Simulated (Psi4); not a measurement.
F₃Sb, charge +2, singlet, geometry from GFN2-xTB of the parent state (a state made from the parent by changing its charge) (core potentials on Sb); Psi4 1.11 with HF/def2-TZVP.

The Psi4 input:
```
memory 2 GB

molecule mol {
2 1
  Sb    0.001796   -0.002684    0.402632
  F    -1.261065   -0.927082   -0.761131
  F    -0.181799    1.560283   -0.749366
  F     1.432688   -0.617995   -0.771085
}

set basis def2-tzvp
set reference rhf

energy('scf')
print_variables()
```

What the program printed (banner, timings and long lists left out):

```
   => Loading Basis Set <=

    Name: DEF2-TZVP
    Role: ORBITAL
    Keyword: BASIS

    !!!  WARNING: ECP capability is in beta. Please check occupations closely.  !!!

         ---------------------------------------------------------
                                   SCF
               by Justin Turney, Rob Parrish, Andy Simmonett
                          and Daniel G. A. Smith
                              RHF Reference
         ---------------------------------------------------------

  ==> Geometry <==

    Molecular point group: c1
    Full point group: C1

    Geometry (in Angstrom), charge = 2, multiplicity = 1:

       Center              X                  Y                   Z               Mass
    ------------   -----------------  -----------------  -----------------  -----------------
         SB           0.001662129136    -0.002483795903     0.372652470581   120.903812000000
         F           -1.261198870864    -0.926881795903    -0.791110529419    18.998403162730
         F           -0.181932870864     1.560483204097    -0.779345529419    18.998403162730
         F            1.432554129136    -0.617794795903    -0.801064529419    18.998403162730

  Running in c1 symmetry.

  Rotational constants: A =      0.13790  B =      0.13790  C =      0.12069 [cm^-1]
  Rotational constants: A =   4134.07607  B =   4134.07449  C =   3618.24773 [MHz]
  Nuclear repulsion =  215.921522443063196

  Charge       = 2
  Multiplicity = 1
  Electrons    = 48
  Nalpha       = 24
  Nbeta        = 24

  ==> Algorithm <==

  SCF Algorithm Type is DF.
  DIIS enabled.
  MOM disabled.
  Fractional occupation disabled.
  Guess Type is SAD.
  Energy threshold   = 1.00e-06
  Density threshold  = 1.00e-06
  Integral threshold = 1.00e-12

  ==> Primary Basis <==

  Basis Set: DEF2-TZVP
    Blend: DEF2-TZVP
    Number of shells: 49
    Number of basis functions: 143
    Number of Cartesian functions: 167
    Spherical Harmonics?: true
    Max angular momentum: 3

  Core potential: DEF2-TZVP
    Number of shells: 4
    Number of ECP primitives: 18
    Number of ECP core electrons: 28
    Max angular momentum: 3

   => Loading Basis Set <=

    Name: (DEF2-TZVP AUX)
    Role: JKFIT
    Keyword: DF_BASIS_SCF

  ==> Integral Setup <==

  SCF_SUBTYPE=INCORE selected. In-core MEM_DF algorithm will be used.
  Using in-core AOs.

  ==> MemDFJK: Density-Fitted J/K Matrices <==

    J tasked:                   Yes
    K tasked:                   Yes
[...]
   @DF-RHF iter   2:  -536.29438433929954   -5.75285e-02   6.16003e-03 ADIIS/DIIS
   @DF-RHF iter   3:  -536.53626200690371   -2.41878e-01   6.16093e-04 ADIIS/DIIS
   @DF-RHF iter   4:  -536.54419031400982   -7.92831e-03   3.19832e-04 ADIIS/DIIS
   @DF-RHF iter   5:  -536.54628206917232   -2.09176e-03   7.71798e-05 DIIS
   @DF-RHF iter   6:  -536.54640604873680   -1.23980e-04   3.79167e-05 DIIS
   @DF-RHF iter   7:  -536.54641854090153   -1.24922e-05   1.35408e-05 DIIS
   @DF-RHF iter   8:  -536.54642089026152   -2.34936e-06   3.73937e-06 DIIS
   @DF-RHF iter   9:  -536.54642132942274   -4.39161e-07   2.16842e-06 DIIS
   @DF-RHF iter  10:  -536.54642166420149   -3.34779e-07   1.14249e-06 DIIS
   @DF-RHF iter  11:  -536.54642179527298   -1.31071e-07   2.48954e-07 DIIS
  Energy and wave function converged.

  ==> Post-Iterations <==

    Orbital Energies [Eh]
    ---------------------

    Doubly Occupied:

[...]
    Virtual:

[...]
    Final Occupation by Irrep:
              A
    DOCC [    24 ]
    NA   [    24 ]
    NB   [    24 ]

  @DF-RHF Final Energy:  -536.54642179527298

   => Energetics <=

    Nuclear Repulsion Energy =            215.9215224430631963
    One-Electron Energy =               -1240.0116516680150198
    Two-Electron Energy =                 487.5437074296788751
    Total Energy =                       -536.5464217952729769

Computation Completed

Properties will be evaluated at   0.000000,   0.000000,   0.000000 [a0]

Properties computed using the SCF density matrix

 Multipole Moments:

 ------------------------------------------------------------------------------------
     Multipole            Electronic (a.u.)      Nuclear  (a.u.)        Total (a.u.)
 ------------------------------------------------------------------------------------

 L = 1.  Multiply by 2.5417464519 to convert [e a0] to [Debye]
 Dipole X            :          0.1193309           -0.1076568            0.0116741
 Dipole Y            :         -0.1784474            0.1608766           -0.0175708
 Dipole Z            :         26.7565119          -24.1368642            2.6196477
 Magnitude           :                                                    2.6197327

 ------------------------------------------------------------------------------------

  Variable Map:
  ----------------------------------------------------------------------------
[...]
  Array Variable Map:
  ----------------------------------------------------------------------------
[...]
[...]
```
